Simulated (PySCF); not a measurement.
PySCF was given this input:
```python
from pyscf import gto, scf

mol = gto.Mole()
mol.atom = '''
    B     0.000000    0.000000    0.000000
    H    -0.000000   -0.000000   -1.175355
    H     0.000000    0.000000    1.175355
'''
mol.basis = 'def2-svp'
mol.charge = 1
mol.spin = 0
mol.verbose = 4
mol.build()

mf = scf.RHF(mol)
mf.kernel()
mo_i, mo_e, stable_i, stable_e = mf.stability(internal=True, external=True, return_status=True, nroots=6, tol=1e-6)
print('internally stable:', stable_i, ' externally stable:', stable_e)
if not stable_e:
    umf = mf.to_uhf() if not hasattr(mf, 'xc') else mf.to_uks()
    umf.scf_summary = {}
    umf.kernel(umf.make_rdm1(mo_e, umf.mo_occ))
```

Problem. Predict the number of basis functions from HF/def2-SVP (PySCF).

Solution. 24

Problem. What is the computed nuclear repulsion energy (HF/def2-SVP)?

Solution. 4.7274 Eh

Problem. Estimate the HOMO energy that HF/def2-SVP returns for this input.

Solution. -24.53 eV

Problem. What Mulliken (on the basis functions themselves) charges in atom order does HF/def2-SVP give?

Solution. B1 0.68, H2 0.16, H3 0.16

Problem. What is the computed HOMO-LUMO gap (HF/def2-SVP)?

Solution. 17.93 eV

Problem. What total energy does HF/def2-SVP give?

Solution. -25.447792 Ha
